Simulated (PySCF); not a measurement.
PySCF was given this input:
```python
from pyscf import gto, scf, dft

mol = gto.Mole()
mol.atom = '''
    C    -0.585951    0.050918   -0.003303
    F     0.635927   -0.055261    0.003585
    H    -1.188624   -0.879736   -0.002264
    H    -1.019013    1.071576   -0.010181
'''
mol.basis = 'aug-cc-pvdz'
mol.charge = 1
mol.spin = 0
mol.verbose = 4
mol.build()

mf = dft.RKS(mol)
mf.xc = 'm062x'
mf.kernel()
```

Q: What does this run give for the nuclear repulsion energy, HOMO-LUMO gap, Mulliken (on the basis functions themselves) charges in atom order?

A: 
| Property | Value |
|---|---|
| nuclear repulsion energy | 34.0532 Eh |
| HOMO-LUMO gap | 11.09 eV |
| Mulliken (on the basis functions themselves) charges in atom order | C1 0.95, F2 -0.02, H3 0.03, H4 0.03 |
